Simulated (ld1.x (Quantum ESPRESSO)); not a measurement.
## Zr PAW: all-electron and pseudo phase curves

Zr, PAW, made with ld1.x (Quantum ESPRESSO) 7.5 (PBE, scalar-relativistic). Core [Kr], reference 4d2 5s1 5p0 (charge +1). Waves: 5s (bound): rcut 2.55, rcutus 3.10 bohr; 5s channel at -0.62 Ry: rcut 2.55, rcutus 3.10 bohr; 5p (bound, empty): rcut 2.35, rcutus 3.20 bohr; 5p channel at 4.2 Ry: rcut 2.35, rcutus 3.20 bohr; 4d (bound): rcut 1.90, rcutus 2.30 bohr; 4d channel at 1.8 Ry: rcut 1.90, rcutus 2.30 bohr. Local part: all-electron potential smoothed inside 2.45 bohr (lloc = -1). Core correction: Bessel-smoothed model core inside 1.20 bohr. Augmentation charge: BESSEL, radius 1.90 bohr.

The phase is arctan(r·u′/u) with u = r·R(r), unwrapped; energies in Ry, scanned from -3 to 5 Ry. A pole is an energy at which the radial function vanishes at the test radius. The pseudo phase is shifted by a multiple of π to meet the all-electron one at the reference energy, and phase errors are pseudo minus all-electron; the curves can meet again beyond the range given. Levels narrower than the energy grid can be missing from the lists of poles.

```
channel  radius (bohr)  reference energy (Ry)  poles, all-electron  poles, pseudo  unbroken range about the reference energy with phases within 0.05 rad  phase error 1 Ry above the reference energy (rad)
      s           3.51                  -0.73                 0.28     0.28, 4.46                                                              below 2.1                                             +0.000
      p           3.51                  -0.46          -2.86, 1.06     0.99, 4.30                                                            -2.8 to 2.5                                             -0.010
      d           3.51                  -0.73          -0.54, 2.60    -0.54, 2.60                                                              below 4.4                                             -0.001
```

Note: ghost state, extra bound levels that the all-electron valence spectrum of the same l lacks: s at -7.8 eV. A true bound ghost makes a file unfit for plane-wave use.

Phases in the s channel:

```json
{"E (Ry)": "-3.00", "all-electron": "1.365", "pseudo": "1.364"}
{"E (Ry)": "-2.76", "all-electron": "1.350", "pseudo": "1.349"}
{"E (Ry)": "-2.52", "all-electron": "1.332", "pseudo": "1.331"}
{"E (Ry)": "-2.28", "all-electron": "1.308", "pseudo": "1.307"}
{"E (Ry)": "-2.04", "all-electron": "1.276", "pseudo": "1.276"}
{"E (Ry)": "-1.80", "all-electron": "1.230", "pseudo": "1.230"}
{"E (Ry)": "-1.56", "all-electron": "1.157", "pseudo": "1.157"}
{"E (Ry)": "-1.32", "all-electron": "1.024", "pseudo": "1.024"}
{"E (Ry)": "-1.08", "all-electron": "0.713", "pseudo": "0.713"}
{"E (Ry)": "-0.84", "all-electron": "-0.140", "pseudo": "-0.140"}
{"E (Ry)": "-0.60", "all-electron": "-0.999", "pseudo": "-0.998"}
{"E (Ry)": "-0.36", "all-electron": "-1.314", "pseudo": "-1.314"}
{"E (Ry)": "-0.12", "all-electron": "-1.453", "pseudo": "-1.452"}
{"E (Ry)": "0.12", "all-electron": "-1.532", "pseudo": "-1.532"}
{"E (Ry)": "0.36", "all-electron": "-1.587", "pseudo": "-1.587"}
{"E (Ry)": "0.60", "all-electron": "-1.631", "pseudo": "-1.631"}
{"E (Ry)": "0.84", "all-electron": "-1.672", "pseudo": "-1.672"}
{"E (Ry)": "1.08", "all-electron": "-1.713", "pseudo": "-1.714"}
{"E (Ry)": "1.32", "all-electron": "-1.762", "pseudo": "-1.764"}
{"E (Ry)": "1.56", "all-electron": "-1.826", "pseudo": "-1.831"}
{"E (Ry)": "1.80", "all-electron": "-1.923", "pseudo": "-1.937"}
{"E (Ry)": "2.04", "all-electron": "-2.102", "pseudo": "-2.147"}
{"E (Ry)": "2.28", "all-electron": "-2.517", "pseudo": "-2.693"}
{"E (Ry)": "2.52", "all-electron": "-3.413", "pseudo": "-3.707"}
{"E (Ry)": "2.76", "all-electron": "-4.071", "pseudo": "-4.223"}
{"E (Ry)": "3.00", "all-electron": "-4.333", "pseudo": "-4.422"}
{"E (Ry)": "3.24", "all-electron": "-4.458", "pseudo": "-4.522"}
{"E (Ry)": "3.48", "all-electron": "-4.531", "pseudo": "-4.583"}
{"E (Ry)": "3.72", "all-electron": "-4.579", "pseudo": "-4.626"}
{"E (Ry)": "3.96", "all-electron": "-4.613", "pseudo": "-4.659"}
{"E (Ry)": "4.20", "all-electron": "-4.640", "pseudo": "-4.686"}
{"E (Ry)": "4.44", "all-electron": "-4.662", "pseudo": "-4.711"}
{"E (Ry)": "4.68", "all-electron": "-4.680", "pseudo": "-4.734"}
{"E (Ry)": "4.92", "all-electron": "-4.696", "pseudo": "-4.758"}
```

The run behind this took 0.99 s (wall time) on one thread (processor not recorded).
